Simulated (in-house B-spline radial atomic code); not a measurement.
Removing one electron from Og¹¹⁶⁺

Closed shell 1s2. Computed with a B-spline radial code for spherical atoms: Koopmans values of Dirac-Hartree-Fock plus a diagonal self-energy, in second order or with its direct term screened (direct RPA, with the hole-particle interaction, or full time-dependent Hartree-Fock), linearised in energy; no-pair Dirac-Coulomb Hamiltonian, finite nucleus. Shifts add to the Koopmans value (the ΔSCF shift is orbital relaxation alone); the final value takes TDHF screening with Breit and QED.

The configuration is carried over from the isoelectronic series.

Command:
```bash
python run_mb.py task.json out
```
Settings (nuclear radius in fm, box in bohr, cutoff in hartree):
```
basis_form          2
Z                   118
core_configuration  1s2
rms_radius          6.13519
mass_number         295
speed_of_light      137.036
box_radius          1.422
lmax                7
intervals           54
virtual_cutoff      55696.0
```

Time taken, with all properties: 0.5 s on 1 thread of Arm Neoverse V1, on a shared host.

Energies in eV:

| subshell | Koopmans | ΔSCF shift | second order | direct RPA | hole-particle | TDHF | Breit + QED | final |
| --- | --- | --- | --- | --- | --- | --- | --- | --- |
| 1s1/2 | 244590.00 | -4.284 | ? | ? | ? | ? | ? | ? |

(1) What does the self-energy do to 1s1/2?

Answers

(1) It shifts the removal energy by -2.115 eV in second order, -2.041 with direct RPA, -2.112 with the hole-particle term and -2.128 with TDHF screening (quasi-particle weight 1.000); Breit and QED add -1478.735 eV. The final value is 243109.14 eV. Recoil and two-electron QED terms are left out.
